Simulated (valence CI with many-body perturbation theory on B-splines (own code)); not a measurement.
**Md⁹⁶⁺ in brief**

Method: valence CI with perturbative core correlation (CI+MBPT): three valence electrons over a frozen Dirac-Fock core [He], a basis of 9 s, 9 p, 8 d, 6 f, 3 g, 1 h functions for each j, with the one-electron correlation potential Σ1, the two-electron term Σ2, the three-electron term Σ3, Breit, model QED; selected CI, second order for the rest, scaled by the run's own slope (own B-spline code, finite nucleus).

The last digits are not significant, and no measured levels were compared; by estimate large intervals hold to a few tenths of a per cent, small ones and those within an open d or f shell to about a per cent.

Levels are named by their leading jj configuration (3d3/2^4 stands for four electrons in 3d with j = 3/2), which in mixed levels can hold well under half, so a name can repeat and another be missing.

Rates and lifetimes use the calculated energies. Strong lines usually hold to 10 to 20 %, long lifetimes can be off by a factor of two.

Q: What is the ground level?

A: (2s^2 2p1/2) J=1/2, composition 100 % 2s²2p ²P°, g = 0.558.

Q: Where does the other parity begin?

A: At (2s 2p1/2^2) J=1/2, 478 eV.

Q: How well does LS coupling describe the low levels?

A: Among the lowest 20 levels the leading LS term, summed over configurations, holds 76 % on average. For single configurations the figures are 75 % in LS and 100 % in jj coupling. Terms mix most in the J = 1/2 level at 478 eV, where the leading one holds 46 %.

Q: What is the ionisation energy?

A: 40133 eV; NIST lists 40100 ± 400 eV (theoretical).

Q: Among levels below 26529 eV, which E1 lines absorb most strongly from the ground level?

A: to (2s^2 3d3/2) J=3/2 at 0.04915 nm, f = 0.449; to (2s 2p1/2 2p3/2) J=3/2 at 0.1761 nm, f = 0.320; to (2s 2p1/2 3p1/2) J=3/2 at 0.05269 nm, f = 0.185.

Q: Name the longest-lived excited levels whose lifetime is computed, and their main decay.

A: (2s 2p1/2 2p3/2) J=5/2 at 6916 eV lives 18.5 ps, mostly by E2 to (2s 2p1/2^2) J=1/2; (2s 2p1/2^2) J=1/2 at 478 eV lives 17.2 ps, mostly by E1 to (2s^2 2p1/2) J=1/2.

Q: What are the static dipole polarisabilities of the lowest levels?

A: (2s^2 2p1/2) J=1/2 2.79e-05 bohr³, of which the core gives 4.29e-08.

Time and hardware: the calculation behind this took 8.4 s of wall time on one thread of Arm Neoverse V2. The host was shared with other jobs, which can slow a run.
